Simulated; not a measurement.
One start relaxed at several levels (unnamed code in def2-TZVP with def2 ECPs; correlated levels with the program's default frozen cores; PBE unrestricted, r2SCAN unrestricted, B3LYP (VWN5) unrestricted, PBE0 unrestricted, CCSD(T) unrestricted): [SnF]+, multiplicity 1.

```xyz
2

Sn    -0.4959    -0.5284    -0.7412
F      0.4959     0.5284     0.7412
```
Charge +1, spin multiplicity 1.

CCSD(T) started from a stationary point reached with PBE0/def2-TZVP with def2 ECPs. Bonds are judged by distance (1.2 times the sum of covalent radii, 1.32 for bridging hydrogen, 1.5 where pieces are held stiffly; atoms across a flat four-ring of two O, N, S or halogen bridges, and doubly bridged s-block atoms, are not joined).

```tsv
level	first stationary point	lowering from it (kcal/mol)	final structure	point group	F–Sn bonds (Å)	lowest mode (cm⁻¹)	rough cost (core-s, shared machine)
PBE	minimum	0.0	same bonds	C∞v	1.900	654	30
r2SCAN	minimum	0.0	same bonds	C∞v	1.877	690	50
B3LYP (VWN5)	minimum	0.0	same bonds	C∞v	1.888	676	40
PBE0	minimum	0.0	same bonds	C∞v	1.874	694	40
CCSD(T)	minimum	0.0	same bonds	C∞v	?	?	2000 (from a pre-relaxed start)
```

### Question
Estimate the withheld CCSD(T) entries.

### Answer

- CCSD(T), F–Sn bonds (Å): 1.871
- CCSD(T), lowest mode (cm⁻¹): 703

No other multiplicity that converged ends lower. Spin–orbit coupling is left out, which matters for heavy atoms.
PBE, r2SCAN, B3LYP (VWN5), PBE0: At the end point <S²> = 0.00.
CCSD(T): At the end point <S²> of the reference = 0.00.
CCSD(T): Frozen orbitals beyond the core potentials: 5.
